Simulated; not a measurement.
Fr I, configuration [Rn] 7s1. Calculated with a radial shooting solver on a logarithmic mesh with Libxc functionals: Dirac Kohn-Sham, Wu-Cohen GGA, spin-unpolarised, spherical densities, finite nucleus; Fermi nuclear charge, rms radius 5.6951 fm.

Radial electron density D(r) = 4 pi r^2 rho(r):

r (bohr)  D(r) (e/bohr)
0.001546          30.56
0.001829          37.74
0.002146          45.75
0.002538          55.41
0.002979          65.73
0.003524          77.52
0.004135          89.28
0.004892          101.6
0.005787          112.9
0.006791          121.9
0.008033          128.4
0.009427          131.1
0.01115           130.0
0.01309           125.9
0.01548           120.1
0.01817           116.1
0.02149           116.6
0.02522           123.5
0.02983           137.1
0.03501           152.3
0.04141           163.9
0.04899           164.9
0.05749           154.9
0.068             140.1
0.0798            132.7
0.0944            139.1
0.1108            152.9
0.131             158.5
0.1538            143.7
0.1819            114.8
0.2135            95.70
0.2525            97.62
0.2987            109.2
0.3506            107.3
0.4147            85.23
0.4866            58.63
0.5757            40.54
0.6756            34.02
0.7991            30.23
0.9378            24.40
1.109             17.04
1.302             11.61
1.54              8.317
1.807             6.438
2.138             4.728
2.529             3.073
2.968             1.788
3.511            0.9198
4.12             0.4991
4.873            0.3053
5.719            0.2116
6.765            0.1330
7.939           0.07179
9.391           0.03081
11.02           0.01091
13.04          0.002700
15.3          0.0005111

D(r) has 4 maxima, at r = 0.00973, 0.0456, 0.127, 0.318 bohr, and minima at 0.0195, 0.0804, 0.228 bohr, inside which lie 2.04, 10.93, 30.10 electrons.

The run behind this took 0.16 s of wall time on one thread (processor not recorded).
